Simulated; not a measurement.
Input (CCSD(T)/aug-cc-pVDZ):

Input:
```yaml
crystal:
  periodic: [false, false, false]
  atoms:
    - {symbol: F, position_ang: [-1.12968485, -0.21998396, 0.01408414]}
    - {symbol: C, position_ang: [-0.02344835, 0.49606341, 0.02044072]}
    - {symbol: F, position_ang: [1.14531708, -0.11072499, -0.02771129]}
basis:
  gaussian:
    orbitals: aug-cc-pVDZ
magnetization: {spin_polarized: true, initial_magnetization: 2}
correlation: {method: ccsd_t, electrons: outside_noble_gas}
```

Output:

```
WARN dft: RAYON_NUM_THREADS=1 ignored (pool sized by the plan → 1); use --threads N
Functional definition: HF
integrals: 0.07 GiB planned
658 factors; integrals over basis functions are off by at most 4.1e-4 eV
mean field: 0.14 GiB planned
mean field evaluation 1: about -6437.0162 eV, gradient 1.8e1 eV
mean field evaluation 2: about -6437.0175 eV, gradient 1.8e1 eV
mean field evaluation 4: about -6439.1112 eV, gradient 3.7e0 eV
mean field evaluation 8: about -6439.3057 eV, gradient 2.4e-1 eV
mean field evaluation 16: about -6439.2564 eV, gradient 1.6e0 eV
mean field -6439.30662771 eV, -236.6401538497 hartree, gradient 1.1e-6 eV, S^2 2.007446; 0 other end points of the search recorded, 0 dependent functions left out
3 core orbitals not correlated
reference -6439.30662771 eV, -236.6401538497 hartree; 10, 8 occupied and 56, 58 virtual orbitals, 658 factors
second order -13.28360082 eV of doubles, -0.00000000 eV of singles
coupled cluster: 0.25 GiB planned
cycle   1  -13.17755234 eV  change    1.1e-1 eV  update   9.2e-2
cycle   2  -13.50234864 eV  change   -3.2e-1 eV  update   2.7e-2
cycle   3  -13.59914316 eV  change   -9.7e-2 eV  update   1.7e-2
cycle   4  -13.59323535 eV  change    5.9e-3 eV  update   5.2e-3
cycle   5  -13.59191802 eV  change    1.3e-3 eV  update   2.5e-3
cycle   6  -13.59379249 eV  change   -1.9e-3 eV  update   7.7e-4
cycle   7  -13.59388444 eV  change   -9.2e-5 eV  update   3.2e-4
cycle   8  -13.59381996 eV  change    6.4e-5 eV  update   1.2e-4
cycle   9  -13.59384656 eV  change   -2.7e-5 eV  update   4.4e-5
cycle  10  -13.59382962 eV  change    1.7e-5 eV  update   1.5e-5
perturbative correction -0.35883964 eV, -0.0131871136 hartree
Total energy: -6453.25929697 eV, -237.1529049875 hartree
```
